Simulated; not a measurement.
Ga IV, configuration [Ar] 3d9.5 4d0.5 (fractional occupations, a model configuration). Calculated with a radial shooting solver on a logarithmic mesh with Libxc functionals: Dirac Kohn-Sham, BLYP, spin-unpolarised, spherical densities, point nucleus; open shells are shared between the two j in proportion to 2j + 1.

Radial electron density D(r) = 4 pi r^2 rho(r):

```
   r/bohr * D(r) (the largest magnitude, 43.7, reaches the edge; | marks zero)
 0.003731 |   *
 0.004309 |    *
 0.004936 |     *
 0.005656 |       *
 0.006531 |         *
 0.007483 |           *
 0.008642 |              *
 0.009901 |                 *
  0.01134 |                     *
   0.0131 |                         *
  0.01501 |                             *
   0.0172 |                                  *
  0.01986 |                                      *
  0.02275 |                                          *
  0.02628 |                                             *
   0.0301 |                                              *
  0.03449 |                                               *
  0.03983 |                                              *
  0.04563 |                                            *
   0.0527 |                                         *
  0.06038 |                                       *
  0.06917 |                                      *
  0.07989 |                                      *
  0.09153 |                                         *
   0.1049 |                                             *
   0.1211 |                                                  *
   0.1387 |                                                     *
   0.1602 |                                                      *
   0.1836 |                                                   *
   0.2103 |                                             *
   0.2429 |                                     *
   0.2783 |                              *
   0.3188 |                          *
   0.3682 |                          *
   0.4218 |                             *
   0.4872 |                                *
   0.5582 |                                *
   0.6395 |                              *
   0.7385 |                         *
   0.8461 |                   *
   0.9771 |            *
    1.119 |        *
    1.283 |    *
    1.481 |  *
    1.697 |*
    1.944 |*
    2.245 *
    2.572 *
    2.971 *
    3.404 *
      3.9 *
    4.504 *
     5.16 *
    5.911 *
    6.827 *
    7.822 *
    9.033 *
```

D(r) has 3 maxima, at r = 0.0339, 0.154, 0.541 bohr, and minima at 0.0726, 0.343 bohr, inside which lie 2.11, 10.96 electrons.

The calculation behind this took 0.1 s of wall time on one thread (processor not recorded).
